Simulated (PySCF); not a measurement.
Computed with B3LYP-D3(BJ)/def2-TZVP // PBE0-D3(BJ)/def2-SVP run with PySCF. Gas-phase values, no solvent. One relaxed conformer stands for a flexible species; it need not be the lowest. B3LYP has the VWN-RPA correlation part, as in Gaussian. Excitations are Tamm–Dancoff values on a coarser integration grid. The basis has no diffuse functions, so Rydberg states are missing or too high.

Reference species: [Al(CH3)3(H2O)] (neutral, multiplicity 1).

The HOMO–LUMO gap is 5.93 eV. The HOMO is -6.69 eV and the T1 excitation (TDA) is 5.04 eV.

After one change: the HOMO–LUMO gap increases by 0.14 eV; the HOMO rises by 0.13 eV; the T1 excitation (TDA) goes up by 0.15 eV.

Problem. What was changed between the two runs? The new species is one of these.
A. [Al(CH3)3(S(CH3)2)]
B. [Al(CH3)3(N(CH3)3)]
C. [Al(CH3)3(pyridine)]
D. [Al(CH3)3(NH3)]

Solution. D, [Al(CH3)3(NH3)]
